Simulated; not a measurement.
One composition, many first guesses: C2H5NSi, drawn as C[SiH2]C#N. Multiplicity 1 throughout.

Atoms are numbered as in this geometry, which each start damages in one way:

```xyz
9

C     -1.2065     0.3209    -0.0448
Si     0.3945    -0.6388    -0.0400
C      1.7873     0.5079     0.1670
N      2.6745     1.2388     0.2989
H     -1.3152     0.8641     0.9164
H     -2.0565    -0.3805    -0.1713
H     -1.1995     1.0482    -0.8824
H      0.5374    -1.3582    -1.3143
H      0.3839    -1.6024     1.0705
```
Charge 0, spin multiplicity 1.

The numbers are results of PBE/def2-TZVP, restricted as run, not measurements.

```
                               start  first stationary point                                                       final structure  point group  ΔE (kcal/mol)
-  ---------------------------------  ----------------------  --------------------------------------------------------------------  -----------  -------------
A      bond C1-H6 stretched by 0.9 A                 minimum                                                            same bonds           Cs            0.0
B  positions of C1 and Si2 exchanged                 minimum                                                            N#CC[SiH3]           Cs           11.9
C   positions of C3 and N4 exchanged                 minimum  lost Si–C; formed Si–N (bonds: 3 C–H, 1 C–N, 1 C–Si, 2 H–Si, 1 N–Si)           Cs            5.9
D     all coordinates scaled by 0.85                 minimum                                                            same bonds           Cs            0.0
E     all coordinates scaled by 1.20                 minimum                                                            same bonds           Cs            0.0
```

ΔE is the electronic energy of the final structure above the lowest one found. Bonds are judged by distance (1.2 times the sum of covalent radii, 1.32 for bridging hydrogen, 1.5 where pieces are held stiffly; atoms across a flat four-ring of two O, N, S or halogen bridges, and doubly bridged s-block atoms, are not joined). These are local relaxations, not a global search.
